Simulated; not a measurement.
C$_{3}$HF$_{5}$O (`O=C(C(F)F)C(F)(F)F`). Charge 0, multiplicity 1.

```json
{"atom": "O1", "x (Å)": "1.368", "y (Å)": "-0.389", "z (Å)": "1.206"}
{"atom": "C2", "x (Å)": "0.488", "y (Å)": "-0.146", "z (Å)": "0.446"}
{"atom": "C3", "x (Å)": "-0.931", "y (Å)": "-0.716", "z (Å)": "0.602"}
{"atom": "F4", "x (Å)": "-0.907", "y (Å)": "-1.731", "z (Å)": "1.471"}
{"atom": "F5", "x (Å)": "-1.364", "y (Å)": "-1.169", "z (Å)": "-0.595"}
{"atom": "C6", "x (Å)": "0.703", "y (Å)": "0.811", "z (Å)": "-0.754"}
{"atom": "F7", "x (Å)": "-0.373", "y (Å)": "1.591", "z (Å)": "-0.909"}
{"atom": "F8", "x (Å)": "1.757", "y (Å)": "1.581", "z (Å)": "-0.555"}
{"atom": "F9", "x (Å)": "0.885", "y (Å)": "0.116", "z (Å)": "-1.872"}
{"atom": "H10", "x (Å)": "-1.627", "y (Å)": "0.052", "z (Å)": "0.960"}
```

Question: List the harmonic frequencies (cm⁻¹, unscaled) at PBE0-D4/def2-TZVP. (Estimate.)

Answer: The calculation gave: 45, 53, 152, 206, 276, 316, 351, 435, 509, 555, 591, 657, 761, 882, 1031, 1147, 1192, 1215, 1254, 1321, 1366, 1405, 1904, 3065.

Question: Is this a minimum?

Answer: Yes, all 24 modes are real.

Question: Give the ideal-gas thermochemistry at 298.15 K and 1 bar (rigid rotor, harmonic oscillator; point group C1, symmetry number 1).

Answer: Zero-point energy 123.7 kJ/mol; H(298) − E = 147.7 kJ/mol; entropy 384.6 J/(mol·K), of which translation 171.2, rotation 121.0, vibration 92.4; G(298) − E = 33.0 kJ/mol. Modes under 100 cm⁻¹ are hindered rotations or soft bends, so the harmonic entropy is rough.

Question: And at 400, 500, 600, 800 and 1000 K?

Answer: 
```
T (K)  H − E (kJ/mol)  S (J/mol/K)  G − E (kJ/mol)
  400           161.2        423.5            -8.2
  500           176.4        457.4           -52.3
  600           193.2        487.9           -99.6
  800           229.9        540.6          -202.6
 1000           269.4        584.7          -315.2
```

Wall times of runs on this molecule (10 atoms): PBE0-D4/def2-TZVP relaxation, 43 s; PBE0-D4/def2-TZVP vibrational analysis, 3 min. They ran on 8 threads of Arm Neoverse V1. The hosts were shared, and the program was a development build.
